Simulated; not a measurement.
Fe V, configuration [Ne] 3s1 3p6 3d4 4d1 (not the ground configuration).

Calculated with a radial shooting solver on a logarithmic mesh with Libxc functionals: scalar-relativistic Kohn-Sham, r2SCAN, spin-unpolarised, spherical densities, finite nucleus; meta-GGA in the generalised Kohn-Sham scheme; Fermi nuclear charge, rms radius 3.7377 fm.

Energy parts (eV):
total: -34380.964
kinetic: 34796.505
electron-nucleus: -80637.706
Hartree: 12904.088
exchange-correlation: -1443.850

Orbitals (lengths in bohr, moments of r in powers of bohr):
| orbital | occ. | eigenvalue (eV) | <1/r> | <r> |
|---|---|---|---|---|
| 1s | 2 | -7103.888 | 25.97 | 0.05846 |
| 2s | 2 | -907.9793 | 5.579 | 0.2662 |
| 2p | 6 | -784.0002 | 5.458 | 0.2352 |
| 3s | 1 | -169.0063 | 1.803 | 0.7842 |
| 3p | 6 | -132.8131 | 1.682 | 0.8128 |
| 3d | 4 | -75.6330 | 1.439 | 0.8712 |
| 4s | 0 | -47.8235 | 0.6597 | 2.030 |
| 4p | 0 | -39.1464 | 0.5854 | 2.259 |
| 4d | 1 | -26.8750 | 0.4677 | 2.792 |

The highest occupied level is 4d at -26.875 eV. The configuration is held as typed, so some empty levels lie below it. The density falls to 0.001 e/bohr^3 at r = 3.87 bohr. The electron density at the nucleus is 1.511e+04 e/bohr^3 (large components only).

Timing: the calculation behind this took 0.06 s of wall time on one thread (processor not recorded).
